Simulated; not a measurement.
## Nudged elastic band run: ClF$_{2}$H$_{5}$HfOSSi

Input file:

```yaml
crystal:
  periodic: [false, false, false]
  atoms:
    - { symbol: Hf, position_ang: [-0.14224, -0.178577, 0.054756] }
    - { symbol: O, position_ang: [-0.857847, -0.389149, 1.856781] }
    - { symbol: Si, position_ang: [-1.594841, -0.210061, 3.356467] }
    - { symbol: H, position_ang: [-2.965843, -0.82544, 3.321563] }
    - { symbol: H, position_ang: [-0.763849, -0.915538, 4.39508] }
    - { symbol: H, position_ang: [-1.700404, 1.246949, 3.708818] }
    - { symbol: F, position_ang: [1.723704, 0.315591, 0.003972] }
    - { symbol: F, position_ang: [-0.923027, 1.493018, -0.467119] }
    - { symbol: Cl, position_ang: [-1.069296, -1.641627, -1.59953] }
    - { symbol: S, position_ang: [1.317273, -2.701201, 0.627035] }
    - { symbol: H, position_ang: [0.298358, -3.457414, 1.122012] }
    - { symbol: H, position_ang: [1.802812, -2.432549, 1.873065] }
basis:
  gaussian: { orbitals: def2-SVP }
hamiltonian:
  xc: pbe
neb:
  order_check: false
  images: 5
  f_tol: 0.05
  max_iterations: 60
  final_atoms:
    - { symbol: Hf, position_ang: [0.06803398, -0.72331921, 0.08473549] }
    - { symbol: O, position_ang: [-0.83589386, -1.32180861, 2.13850685] }
    - { symbol: Si, position_ang: [-1.56248305, -0.22416419, 3.28941445] }
    - { symbol: H, position_ang: [-2.73465684, 0.43833823, 2.6440673] }
    - { symbol: H, position_ang: [-2.00695017, -1.12620497, 4.40442825] }
    - { symbol: H, position_ang: [-0.53026589, 0.74194028, 3.77043257] }
    - { symbol: F, position_ang: [1.03317729, -0.01836486, -1.41290448] }
    - { symbol: F, position_ang: [-0.49988988, 0.93782659, 0.92416092] }
    - { symbol: Cl, position_ang: [-1.58816498, -2.05228271, -0.99112463] }
    - { symbol: S, position_ang: [1.92973106, -2.02579316, 1.07217313] }
    - { symbol: H, position_ang: [2.63987981, -2.06629051, -0.09216503] }
    - { symbol: H, position_ang: [-0.78771747, -2.25587487, 2.42117519] }
  initial_path:
    images:
      - { positions_ang: [[-0.14224, -0.178577, 0.054756], [-0.857847, -0.389149, 1.856781], [-1.594841, -0.210061, 3.356467], [-2.965843, -0.82544, 3.321563], [-0.763849, -0.915538, 4.39508], [-1.700404, 1.246949, 3.708818], [1.723704, 0.315591, 0.003972], [-0.923027, 1.493018, -0.467119], [-1.069296, -1.641627, -1.59953], [1.317273, -2.701201, 0.627035], [0.298358, -3.457414, 1.122012], [1.802812, -2.432549, 1.873065]] }
      - { positions_ang: [[-0.07875315, -0.12117239, 0.03994123], [-0.56869103, -0.26484146, 2.04784858], [-1.50718376, -0.26911159, 3.36124536], [-2.73336978, -0.94682046, 3.07747122], [-0.81216058, -0.99105193, 4.44563105], [-1.79557412, 1.113701, 3.73759817], [1.79072327, 0.19049131, -0.20380524], [-0.89033464, 1.54176877, -0.53017894], [-1.10825726, -1.76864482, -1.35199092], [1.21794226, -2.64370417, 0.72280417], [0.23703333, -3.48305493, 0.93262856], [1.37342546, -2.05355732, 1.97370677]] }
      - { positions_ang: [[-0.0152663, -0.06376777, 0.02512646], [-0.27953507, -0.14053392, 2.23891615], [-1.41952651, -0.32816218, 3.36602372], [-2.50089656, -1.06820092, 2.83337944], [-0.86047216, -1.06656586, 4.4961821], [-1.89074423, 0.98045299, 3.76637834], [1.85774254, 0.06539161, -0.41158249], [-0.85764227, 1.59051954, -0.59323889], [-1.14721853, -1.89566265, -1.10445185], [1.11861152, -2.58620735, 0.81857335], [0.17570867, -3.50869587, 0.74324512], [0.94403891, -1.67456564, 2.07434854]] }
      - { positions_ang: [[0.04822054, -0.00636316, 0.01031169], [0.0096209, -0.01622637, 2.42998373], [-1.33186927, -0.38721276, 3.37080207], [-2.26842334, -1.18958138, 2.58928766], [-0.90878375, -1.14207979, 4.54673315], [-1.98591435, 0.84720499, 3.79515852], [1.92476181, -0.05970808, -0.61935973], [-0.82494991, 1.63927031, -0.65629883], [-1.18617979, -2.02268047, -0.85691277], [1.01928078, -2.52871052, 0.91434252], [0.114384, -3.5343368, 0.55386169], [0.51465237, -1.29557397, 2.17499031]] }
      - { positions_ang: [[0.05482502, -0.24534851, 0.03511962], [-0.27221735, -0.45142045, 2.33282477], [-1.40874053, -0.33286324, 3.34367286], [-2.42383451, -0.64694151, 2.60754754], [-1.27483922, -1.13678818, 4.49929818], [-1.5006982, 0.81211675, 3.78691653], [1.62756697, -0.04592701, -0.88387465], [-0.71659657, 1.40545574, -0.12947891], [-1.32017486, -2.03254788, -0.90165006], [1.32276421, -2.3610714, 0.96695273], [0.95621594, -3.04498804, 0.33851945], [0.08052909, -1.61567427, 2.25705194]] }
      - { positions_ang: [[0.0614295, -0.48433386, 0.05992755], [-0.5540556, -0.88661453, 2.23566581], [-1.48561179, -0.27851372, 3.31654366], [-2.57924567, -0.10430164, 2.62580742], [-1.64089469, -1.13149658, 4.45186321], [-1.01548204, 0.77702851, 3.77867455], [1.33037213, -0.03214593, -1.14838956], [-0.60824323, 1.17164116, 0.397341], [-1.45416992, -2.04241529, -0.94638735], [1.62624764, -2.19343228, 1.01956293], [1.79804788, -2.55563928, 0.12317721], [-0.35359419, -1.93577457, 2.33911356]] }
      - { positions_ang: [[0.06803398, -0.72331921, 0.08473549], [-0.83589386, -1.32180861, 2.13850685], [-1.56248305, -0.22416419, 3.28941445], [-2.73465684, 0.43833823, 2.6440673], [-2.00695017, -1.12620497, 4.40442825], [-0.53026589, 0.74194028, 3.77043257], [1.03317729, -0.01836486, -1.41290448], [-0.49988988, 0.93782659, 0.92416092], [-1.58816498, -2.05228271, -0.99112463], [1.92973106, -2.02579316, 1.07217313], [2.63987981, -2.06629051, -0.09216503], [-0.78771747, -2.25587487, 2.42117519]] }
```

Run as:

```bash
$ dft run input.yaml --threads 4 --pin off --max-ram 5120MiB --backend cpu --events-out ev --progress --plain --runs-dir out
```

Output, in part (warnings, iteration lines, the closing report on the highest movable image, with atoms numbered from 0):

```
NEB end point (image 0): max|allowed force component| = 1.088e-2 eV/Å (the criterion of neb.relax_end_points is 1.000e-2)
NEB end point (image 6): max|allowed force component| = 2.818e-2 eV/Å (the criterion of neb.relax_end_points is 1.000e-2)
NEB iter   1: max|band force component| = 2.539e1 eV/Å  barrier→ = 7.4489 eV  barrier← = 7.2267 eV  Δτ_max = 0.2000 Å  (217 SCF iters)
NEB iter   2: max|band force component| = 7.106e0 eV/Å  barrier→ = 2.2047 eV  barrier← = 1.9825 eV  Δτ_max = 0.2000 Å  (182 SCF iters)
NEB iter   3: max|band force component| = 3.316e0 eV/Å  barrier→ = 1.3871 eV  barrier← = 1.1649 eV  Δτ_max = 0.2000 Å  (184 SCF iters)
NEB iter   4: max|band force component| = 1.179e0 eV/Å  barrier→ = 1.1635 eV  barrier← = 0.9412 eV  Δτ_max = 0.2000 Å  (188 SCF iters)
NEB iter   5: max|band force component| = 1.024e0 eV/Å  barrier→ = 0.9924 eV  barrier← = 0.7702 eV  Δτ_max = 0.1990 Å  (181 SCF iters)
NEB iter   6: max|band force component| = 9.607e-1 eV/Å  barrier→ = 0.8727 eV  barrier← = 0.6504 eV  Δτ_max = 0.2000 Å  (174 SCF iters)
NEB iter   7: max|band force component| = 1.252e0 eV/Å  barrier→ = 0.6726 eV  barrier← = 0.4504 eV  Δτ_max = 0.1007 Å  (172 SCF iters)
NEB iter   8: max|band force component| = 3.844e-1 eV/Å  barrier→ = 0.5312 eV  barrier← = 0.3090 eV  CI = image 3  Δτ_max = 0.1962 Å  (169 SCF iters)
NEB iter   9: max|band force component| = 3.700e-1 eV/Å  barrier→ = 0.5712 eV  barrier← = 0.3490 eV  CI = image 3  Δτ_max = 0.1325 Å  (177 SCF iters)
NEB iter  10: max|band force component| = 2.981e-1 eV/Å  barrier→ = 0.5825 eV  barrier← = 0.3603 eV  CI = image 3  Δτ_max = 0.1675 Å  (168 SCF iters)
NEB iter  11: max|band force component| = 2.690e-1 eV/Å  barrier→ = 0.5783 eV  barrier← = 0.3560 eV  CI = image 3  Δτ_max = 0.0842 Å  (168 SCF iters)
NEB iter  12: max|band force component| = 1.834e-1 eV/Å  barrier→ = 0.5649 eV  barrier← = 0.3426 eV  CI = image 3  Δτ_max = 0.1407 Å  (158 SCF iters)
NEB iter  13: max|band force component| = 1.999e-1 eV/Å  barrier→ = 0.5496 eV  barrier← = 0.3274 eV  CI = image 3  Δτ_max = 0.0717 Å  (170 SCF iters)
NEB iter  14: max|band force component| = 9.029e-2 eV/Å  barrier→ = 0.5441 eV  barrier← = 0.3219 eV  CI = image 3  Δτ_max = 0.1402 Å  (157 SCF iters)
NEB iter  15: max|band force component| = 7.853e-2 eV/Å  barrier→ = 0.5398 eV  barrier← = 0.3176 eV  CI = image 3  Δτ_max = 0.0955 Å  (160 SCF iters)
NEB iter  16: max|band force component| = 8.489e-2 eV/Å  barrier→ = 0.5362 eV  barrier← = 0.3139 eV  CI = image 3  Δτ_max = 0.0482 Å  (154 SCF iters)
NEB iter  17: max|band force component| = 1.120e-1 eV/Å  barrier→ = 0.5345 eV  barrier← = 0.3123 eV  CI = image 3  Δτ_max = 0.0241 Å  (157 SCF iters)
NEB iter  18: max|band force component| = 3.690e-2 eV/Å  barrier→ = 0.5338 eV  barrier← = 0.3116 eV  CI = image 3  Δτ_max = 0.0483 Å  (157 SCF iters)
NEB iter  19: max|band force component| = 3.915e-2 eV/Å  barrier→ = 0.5331 eV  barrier← = 0.3109 eV  CI = image 3  Δτ_max = 0.0382 Å  (31 SCF iters)
NEB iter  20: max|band force component| = 4.901e-2 eV/Å  barrier→ = 0.5326 eV  barrier← = 0.3104 eV  CI = image 3  Δτ_max = 0.0000 Å  (188 SCF iters)
Total energy: -40077.60463356 eV, -1472.8248047071 hartree
Atom 0 at     0.010801    -0.475435     0.014850 Å, force     0.002763     0.012010    -0.005832 eV/Å
Atom 1 at    -0.416940    -0.830586     2.065277 Å, force    -0.005823    -0.012832    -0.009204 eV/Å
Atom 2 at    -1.410175    -0.209303     3.321732 Å, force    -0.004510     0.003667     0.016215 eV/Å
Atom 3 at    -2.848045    -0.458479     2.979813 Å, force    -0.000176     0.000843    -0.004882 eV/Å
Atom 4 at    -1.028428    -0.953714     4.567097 Å, force    -0.005007     0.000935    -0.000499 eV/Å
Atom 5 at    -1.146772     1.257075     3.479019 Å, force     0.003172    -0.002069     0.000920 eV/Å
Atom 6 at     1.553180     0.513268    -0.527173 Å, force    -0.004923     0.002001    -0.001857 eV/Å
Atom 7 at    -1.267135     0.952169     0.207364 Å, force     0.006733     0.005640     0.009670 eV/Å
Atom 8 at    -0.976050    -1.788979    -1.685512 Å, force     0.005237    -0.011766     0.004639 eV/Å
Atom 9 at     1.539609    -2.488179     1.090788 Å, force    -0.004678    -0.001283    -0.008689 eV/Å
Atom 10 at     0.695245    -3.482575     0.694732 Å, force     0.001950    -0.008793     0.006626 eV/Å
Atom 11 at     0.419511    -1.731260     2.044913 Å, force     0.005263     0.011647    -0.007106 eV/Å
Dipole moment:    -0.248905    -0.202872     0.591739 e Å
```

The run converged. The band force fell under the threshold earlier too, but the program's further tests of the path sent the band on. A vibrational analysis at the climbing image gives one clearly imaginary mode, 619i cm⁻¹: a first-order saddle point. The orbitals stay closed-shell, which can raise the energy where a bond breaks towards radicals; this wasn't checked here.

Final band (atoms are numbered from 1 in the order of the input):

```csv
image,path coordinate (Å),energy (kcal/mol),S10–H12 (Å),O2–H12 (Å)
0,0.00,0.0,1.36,3.35
1,0.86,0.5,1.36,2.84
2,1.72,3.2,1.37,2.06
3,2.60,12.3,1.65,1.23
4,4.03,9.1,2.22,1.00
5,5.49,6.7,2.50,0.98
6,6.94,5.1,3.04,0.98
```

The run took 4.4 min on 4 threads of Arm Neoverse V2 (shared host), peak memory 0.25 GiB.
